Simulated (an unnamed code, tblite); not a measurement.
Two members of one family (Series Co(CO)4X), computed with the unnamed code in the gas phase. The two geometries come from different levels. Binding counts from free atoms in the multiplicity of their measured ground term, without zero-point energy. Singlets are spin-restricted. Names give formal oxidation states. A dash marks a value that wasn't run or was left out as unsound. The structures are stationary points that may keep the symmetry of their start. Remarks come from the PBE and PBE0 runs and from stability tests at other levels; not every state was tested. HOMO above LUMO (over both spins in singlets and doublets, within one spin in higher multiplets; at PBE or PBE0), or a gap under 0.15 eV within one spin, warns that the state may not be the lowest or that an electron is smeared out.

First: CoH(CO)4 (singlet, charge 0, r2SCAN-D4/def2-SVP geometry).

```xyz
10

Co    0.042   -0.011    0.051
H     0.958   -0.258    1.179
C    -1.069    0.289   -1.315
O    -1.781    0.481   -2.192
C     1.593    0.007   -0.812
O     2.625    0.007   -1.315
C    -0.340    1.397    1.064
O    -0.544    2.286    1.760
C    -0.568   -1.589    0.592
O    -0.916   -2.609    0.988
```

| level | HOMO (eV) | LUMO (eV) | gap (eV) | vertical IE (eV) | binding per atom (eV) |
| --- | --- | --- | --- | --- | --- |
| PBE-D4/def2-TZVP | -6.53 | -2.47 | 4.07 | 9.37 | 5.74 |
| PBE-D4/def2-TZVPD | -6.57 | -2.51 | 4.05 | – | 5.73 |
| PBE0-D4/def2-SVP | -7.57 | -0.94 | 6.63 | – | 5.34 |
| PBE0-D4/def2-TZVP | -7.72 | -1.09 | 6.63 | 8.97 | 5.25 |
| PBE0-D4/def2-TZVPD | -7.74 | -1.14 | 6.60 | – | 5.25 |

Metal–donor distances: 1 × H 1.47 Å, 4 × C 1.78 to 1.79 Å. The relaxed triplet lies at 1.47 eV (r2SCAN0-D4/def2-TZVP) to 2.30 eV (PBE-D4/def2-TZVP) from the singlet.

Second: CoBr(CO)4 (singlet, charge 0, PBE0-D4/def2-SVP geometry).

```xyz
10

Co    0.085   -0.036   -0.003
Br    2.283   -0.998   -0.102
C    -1.525    0.671    0.070
O    -2.565    1.128    0.118
C    -0.017   -0.460   -1.769
O    -0.034   -0.746   -2.867
C     0.940    1.487    0.500
O     1.516    2.414    0.812
C    -0.258   -1.321    1.237
O    -0.425   -2.141    2.005
```

Task: Estimate the same table for the second.

Result: 
```tsv
level	HOMO (eV)	LUMO (eV)	gap (eV)	vertical IE (eV)	binding per atom (eV)
PBE-D4/def2-TZVP	-6.22	-4.03	2.19	8.91	5.69
PBE-D4/def2-TZVPD	-6.26	-4.07	2.19	–	5.68
PBE0-D4/def2-SVP	-7.24	-2.40	4.85	–	5.30
PBE0-D4/def2-TZVP	-7.43	-2.60	4.84	8.89	5.22
PBE0-D4/def2-TZVPD	-7.46	-2.64	4.82	–	5.21
```

Metal–donor distances: 1 × Br 2.40 Å, 4 × C 1.76 to 1.82 Å. The relaxed triplet lies at 0.28 eV (PBE0-D4/def2-TZVP) to 1.21 eV (PBE-D4/def2-TZVP) from the singlet. Remarks: gap within one spin near zero at PBE or PBE0 (+1 doublet).

Timing: 53 timed runs behind this (inputs of 10 atoms), on 1 to 4 threads of Arm Neoverse V2. Among them: PBE0-D4/def2-SVP single point in the unnamed code (3 runs), 2.6 to 9.5 s each on 4 threads; PBE-D4/def2-TZVPD single point in the unnamed code (3 runs), 6.5 to 19 s each on 4 threads; r2SCAN-D4/def2-SVP relaxation in the unnamed code, 18 s on 4 threads; r2SCAN-D4/def2-TZVP single point in the unnamed code (6 runs), 9 s to 2 min each on 4 threads; PBE0-D4/def2-TZVPD single point in the unnamed code (3 runs), 12 to 39 s each on 4 threads; PBE0-D4/def2-SVP relaxation in the unnamed code, 28 s on 4 threads. Each time covers all that its run computed. The hosts were shared, so the times are rough. The unnamed code was a development build.
